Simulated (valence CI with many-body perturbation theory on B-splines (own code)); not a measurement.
# E1 transitions of At LXXVIII

Calculated by configuration interaction combined with many-body perturbation theory (CI+MBPT): six valence electrons over a frozen Dirac-Fock core [He], radial functions for each j: 9 s, 9 p, 8 d, 6 f, 3 g, 1 h, with the one-electron correlation potential Σ1 (screened to all orders), the two-electron term Σ2, the three-electron term Σ3, Breit, model QED; selected single and double excitations, second order for the rest, scaled by the run's own slope (own B-spline code, finite nucleus).

The last digits are not significant, and no measured levels were compared; by estimate large intervals hold to a few tenths of a per cent, small ones and those within an open d or f shell to about a per cent. Among the levels kept, up to 1900 cm⁻¹ of a level comes from second order outside the variational space, and about a tenth of that is noise between levels of different J, which matters for small intervals.

Lines 1 to 50 of 227 in falling wavelength, among levels below 14878 eV, chosen from the strongest by gf and those to the six lowest levels. Wavelengths and rates use the calculated energies. Electric multipoles are in the length gauge with retardation, E1 and E2 with the static RPA response of the core. Weak lines are less certain than strong ones. Lines between different terms over intervals too small for the method are left out, as are lines whose strength nearly cancels. The highest levels of a list are the least certain.

Levels are named by their leading jj configuration (3d3/2^4 stands for four electrons in 3d with j = 3/2), which in mixed levels can hold well under half, so a name can repeat and another be missing. Letters in brackets count levels of one name in rising energy.

| λ vac (Å) | Upper | Lower | A (s⁻¹) | S (a.u.) with core polarisation | S without |
| --- | --- | --- | --- | --- | --- |
| 138.9 | (2s^2 2p1/2^2 2p3/2 3d3/2) J=1 | (2s^2 2p1/2^2 2p3/2 3p3/2) J=0 | 2.19e+08 | 8.67e-04 | 8.67e-04 |
| 115.3 | (2s^2 2p1/2^2 2p3/2 3d3/2) J=2 | (2s^2 2p1/2^2 2p3/2 3p3/2) J=2 | 3.93e+08 | 1.49e-03 | 1.49e-03 |
| 112.1 | (2s 2p1/2^2 2p3/2^2 3p1/2) J=1 [a] | (2s 2p1/2^2 2p3/2^2 3s) J=0 | 2.92e+09 | 6.10e-03 | 6.10e-03 |
| 109.0 | (2s^2 2p1/2 2p3/2^2 3p1/2) J=1 [a] | (2s^2 2p1/2 2p3/2^2 3s) J=2 [b] | 1.18e+08 | 2.26e-04 | 2.26e-04 |
| 106.3 | (2s^2 2p1/2^2 2p3/2 3d3/2) J=3 | (2s^2 2p1/2^2 2p3/2 3p3/2) J=2 | 1.66e+08 | 6.90e-04 | 6.90e-04 |
| 102.0 | (2s^2 2p1/2 2p3/2^2 3p1/2) J=2 [a] | (2s^2 2p1/2 2p3/2^2 3s) J=2 [b] | 3.07e+08 | 8.06e-04 | 8.06e-04 |
| 101.9 | (2s^2 2p1/2^2 2p3/2 3d3/2) J=1 | (2s^2 2p1/2^2 2p3/2 3p3/2) J=2 | 9.83e+08 | 1.54e-03 | 1.54e-03 |
| 99.17 | (2s 2p1/2^2 2p3/2^2 3p1/2) J=2 [a] | (2s 2p1/2^2 2p3/2^2 3s) J=2 [a] | 2.72e+09 | 6.53e-03 | 6.54e-03 |
| 99.04 | (2s 2p1/2^2 2p3/2^2 3p1/2) J=3 | (2s 2p1/2^2 2p3/2^2 3s) J=2 [a] | 7.12e+09 | 2.39e-02 | 2.39e-02 |
| 93.41 | (2s^2 2p1/2 2p3/2^2 3p1/2) J=2 [a] | (2s^2 2p1/2 2p3/2^2 3s) J=3 | 3.05e+09 | 6.14e-03 | 6.14e-03 |
| 92.40 | (2s^2 2p1/2 2p3/2^2 3p1/2) J=1 [a] | (2s^2 2p1/2 2p3/2^2 3s) J=1 [a] | 2.63e+09 | 3.07e-03 | 3.07e-03 |
| 90.44 | (2s^2 2p1/2 2p3/2^2 3p1/2) J=3 | (2s^2 2p1/2 2p3/2^2 3s) J=2 [b] | 9.38e+09 | 2.40e-02 | 2.40e-02 |
| 88.94 | (2s 2p1/2^2 2p3/2^2 3p1/2) J=1 [b] | (2s 2p1/2^2 2p3/2^2 3s) J=2 [b] | 1.50e+10 | 1.56e-02 | 1.56e-02 |
| 88.04 | (2s 2p1/2^2 2p3/2^2 3p1/2) J=2 [b] | (2s 2p1/2^2 2p3/2^2 3s) J=2 [b] | 9.31e+09 | 1.57e-02 | 1.57e-02 |
| 87.34 | (2s^2 2p1/2 2p3/2^2 3p1/2) J=2 [a] | (2s^2 2p1/2 2p3/2^2 3s) J=1 [a] | 7.06e+09 | 1.16e-02 | 1.16e-02 |
| 87.04 | (2s^2 2p1/2 2p3/2^2 3p1/2) J=1 [b] | (2s^2 2p1/2 2p3/2^2 3s) J=1 [b] | 1.28e+10 | 1.25e-02 | 1.25e-02 |
| 86.98 | (2s^2 2p1/2^2 2p3/2 3d3/2) J=2 | (2s^2 2p1/2^2 2p3/2 3p3/2) J=1 | 1.21e+09 | 1.96e-03 | 1.96e-03 |
| 86.81 | (2s^2 2p1/2^2 2p3/2 3p1/2) J=1 | (2s^2 2p1/2^2 2p3/2 3s) J=1 | 3.45e+09 | 3.35e-03 | 3.35e-03 |
| 86.40 | (2s^2 2p1/2^2 2p3/2 3d3/2) J=2 | (2s^2 2p1/2^2 2p3/2 3p3/2) J=3 | 8.53e+08 | 1.36e-03 | 1.36e-03 |
| 86.37 | (2s^2 2p1/2^2 2p3/2 3p1/2) J=2 | (2s^2 2p1/2^2 2p3/2 3s) J=1 | 9.99e+09 | 1.59e-02 | 1.59e-02 |
| 84.97 | (2s^2 2p1/2 2p3/2^2 3p1/2) J=1 [b] | (2s^2 2p1/2 2p3/2^2 3s) J=0 | 6.99e+09 | 6.35e-03 | 6.35e-03 |
| 83.69 | (2s 2p1/2^2 2p3/2^2 3p1/2) J=1 [b] | (2s 2p1/2^2 2p3/2^2 3s) J=1 [b] | 3.78e+09 | 3.28e-03 | 3.28e-03 |
| 83.59 | (2s^2 2p1/2 2p3/2^2 3p1/2) J=3 | (2s^2 2p1/2 2p3/2^2 3s) J=3 | 9.72e+09 | 1.96e-02 | 1.96e-02 |
| 83.28 | (2s^2 2p1/2 2p3/2^2 3p1/2) J=1 [a] | (2s^2 2p1/2 2p3/2^2 3s) J=2 [a] | 1.81e+10 | 1.55e-02 | 1.55e-02 |
| 82.90 | (2s 2p1/2^2 2p3/2^2 3p1/2) J=2 [b] | (2s 2p1/2^2 2p3/2^2 3s) J=1 [b] | 1.17e+10 | 1.65e-02 | 1.65e-02 |
| 81.26 | (2s^2 2p1/2^2 2p3/2 3d3/2) J=3 | (2s^2 2p1/2^2 2p3/2 3p3/2) J=3 | 3.48e+09 | 6.46e-03 | 6.46e-03 |
| 80.65 | (2s^2 2p1/2^2 2p3/2 3p1/2) J=1 | (2s^2 2p1/2^2 2p3/2 3s) J=2 | 2.06e+10 | 1.60e-02 | 1.60e-02 |
| 80.27 | (2s^2 2p1/2^2 2p3/2 3p1/2) J=2 | (2s^2 2p1/2^2 2p3/2 3s) J=2 | 1.29e+10 | 1.65e-02 | 1.65e-02 |
| 79.21 | (2s 2p1/2^2 2p3/2^2 3p1/2) J=1 [a] | (2s 2p1/2^2 2p3/2^2 3s) J=1 [a] | 1.84e+10 | 1.35e-02 | 1.35e-02 |
| 79.15 | (2s^2 2p1/2 2p3/2^2 3p1/2) J=2 [a] | (2s^2 2p1/2 2p3/2^2 3s) J=2 [a] | 1.06e+10 | 1.29e-02 | 1.29e-02 |
| 79.15 | (2s^2 2p1/2^2 2p3/2 3d3/2) J=1 | (2s^2 2p1/2^2 2p3/2 3p3/2) J=1 | 7.59e+08 | 5.57e-04 | 5.57e-04 |
| 78.57 | (2s 2p1/2^2 2p3/2^2 3p1/2) J=0 | (2s 2p1/2^2 2p3/2^2 3s) J=1 [a] | 2.73e+10 | 6.54e-03 | 6.54e-03 |
| 76.39 | (2s 2p1/2^2 2p3/2^2 3p1/2) J=2 [a] | (2s 2p1/2^2 2p3/2^2 3s) J=3 | 2.35e+10 | 2.59e-02 | 2.59e-02 |
| 76.32 | (2s 2p1/2^2 2p3/2^2 3p1/2) J=3 | (2s 2p1/2^2 2p3/2^2 3s) J=3 | 1.40e+10 | 2.15e-02 | 2.15e-02 |
| 76.00 | (2s^2 2p1/2^2 2p3/2 3d3/2) J=0 | (2s^2 2p1/2^2 2p3/2 3p3/2) J=1 | 4.72e+09 | 1.02e-03 | 1.02e-03 |
| 71.99 | (2s^2 2p1/2 2p3/2^2 3p1/2) J=3 | (2s^2 2p1/2 2p3/2^2 3s) J=2 [a] | 3.31e+08 | 4.26e-04 | 4.26e-04 |
| 64.92 | (2s^2 2p1/2 2p3/2^2 3p1/2) J=2 [b] | (2s^2 2p1/2 2p3/2^2 3s) J=2 [b] | 1.02e+10 | 6.85e-03 | 6.86e-03 |
| 61.31 | (2s^2 2p1/2 2p3/2^2 3p1/2) J=2 [b] | (2s^2 2p1/2 2p3/2^2 3s) J=3 | 3.48e+10 | 1.98e-02 | 1.98e-02 |
| 60.74 | (2s^2 2p1/2 2p3/2^2 3p1/2) J=0 | (2s^2 2p1/2 2p3/2^2 3s) J=1 [b] | 6.30e+10 | 6.96e-03 | 6.97e-03 |
| 58.64 | (2s^2 2p1/2 2p3/2^2 3p1/2) J=2 [b] | (2s^2 2p1/2 2p3/2^2 3s) J=1 [a] | 9.38e+09 | 4.67e-03 | 4.67e-03 |
| 54.83 | (2s^2 2p1/2 2p3/2^2 3p1/2) J=2 [b] | (2s^2 2p1/2 2p3/2^2 3s) J=2 [a] | 8.45e+09 | 3.44e-03 | 3.44e-03 |
| 48.65 | (2s 2p1/2^2 2p3/2^2 3p1/2) J=1 [b] | (2s 2p1/2^2 2p3/2^2 3s) J=2 [a] | 3.78e+09 | 6.45e-04 | 6.45e-04 |
| 48.38 | (2s 2p1/2^2 2p3/2^2 3p1/2) J=2 [b] | (2s 2p1/2^2 2p3/2^2 3s) J=2 [a] | 2.29e+09 | 6.39e-04 | 6.39e-04 |
| 40.37 | (2s^2 2p1/2^2 2p3/2 3d5/2) J=2 | (2s^2 2p1/2^2 2p3/2 3p3/2) J=2 | 6.86e+10 | 1.11e-02 | 1.11e-02 |
| 40.12 | (2s^2 2p1/2^2 2p3/2 3d5/2) J=1 | (2s^2 2p1/2^2 2p3/2 3p3/2) J=0 | 9.98e+10 | 9.54e-03 | 9.54e-03 |
| 38.16 | (2s^2 2p1/2^2 2p3/2 3d5/2) J=3 | (2s^2 2p1/2^2 2p3/2 3p3/2) J=2 | 1.87e+11 | 3.60e-02 | 3.60e-02 |
| 37.68 | (2s^2 2p1/2^2 2p3/2 3d5/2) J=4 | (2s^2 2p1/2^2 2p3/2 3p3/2) J=3 | 2.37e+11 | 5.64e-02 | 5.64e-02 |
| 36.31 | (2s^2 2p1/2^2 2p3/2 3d5/2) J=1 | (2s^2 2p1/2^2 2p3/2 3p3/2) J=2 | 1.23e+10 | 8.75e-04 | 8.75e-04 |
| 36.23 | (2s^2 2p1/2^2 2p3/2 3d5/2) J=2 | (2s^2 2p1/2^2 2p3/2 3p3/2) J=1 | 1.65e+11 | 1.93e-02 | 1.93e-02 |
| 36.13 | (2s^2 2p1/2^2 2p3/2 3d5/2) J=2 | (2s^2 2p1/2^2 2p3/2 3p3/2) J=3 | 6.89e+09 | 8.02e-04 | 8.02e-04 |

Timing: the run behind this took 5.1 min on one thread of Intel Xeon at 2.3 GHz. The host was shared with other jobs, which can slow a run.
